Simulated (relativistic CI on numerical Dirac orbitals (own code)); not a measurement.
## Slater and spin-orbit integrals, At XXIII

Method of calculation: Dirac-Coulomb-Breit CI, separate exchange-only KLI orbitals for each configuration, model QED (radiative potential, 1s self-energy scaled to tabulated hydrogen-like ionisation energies), unscaled Slater integrals (own radial code, finite nucleus).

Slater integrals F^k, G^k are unscaled and averaged over j, outside the closed core [Kr] 4d10; ζ comes from projecting the Hamiltonian with its Breit term on Σ l·s of the shell.

- 4f14 5s2 5p: ζ(5p) = 215250 cm⁻¹; <r>(5p) = 0.7841, <r^2>(5p) = 0.6865 (bohr units).
- 4f14 5s 5p2: F^2(5p,5p) = 135210, G^1(5s,5p) = 174530, ζ(5p) = 214440 cm⁻¹; <r>(5s) = 0.7251, <r^2>(5s) = 0.5853, <r>(5p) = 0.7836, <r^2>(5p) = 0.6857 (bohr units).
- 4f14 5s2 5d: ζ(5d) = 23158 cm⁻¹; <r>(5d) = 0.8646, <r^2>(5d) = 0.8385 (bohr units).

In this model ζ of a weakly bound d, f or g electron outside closed shells comes out too small, for d by up to a factor of two or three and at times with the wrong sign; that of an outer p electron is too small as well.

Averages of the first 10 configurations, taken without configuration mixing, which lowers the lowest level and can move excited configurations by several eV; other configurations of the list can lie among them:

| Configuration | Parity | States | Average energy above the lowest level (eV) |
| --- | --- | --- | --- |
| 4f14 5s2 5p | odd | 6 | 28.0 |
| 4f14 5s 5p2 | even | 30 | 106.1 |
| 4f14 5s2 5d | even | 10 | 132.3 |
| 4f14 5s 5p 5d | odd | 120 | 208.0 |
| 4f14 5s2 5f | odd | 14 | 235.7 |
| 4f13 5s2 5p2 | odd | 210 | 164.3 |
| 4f14 5s 5p 5f | even | 168 | 311.8 |
| 4f14 5s2 5g | even | 18 | 319.1 |
| 4f14 5p2 5d | even | 150 | 289.8 |
| 4f14 5s2 6s | even | 2 | 233.9 |

Cost: the calculation behind this took 4.7 s of wall time on one thread of Intel Xeon Platinum 8259CL (Skylake/Cascade Lake). The host was shared with other jobs.
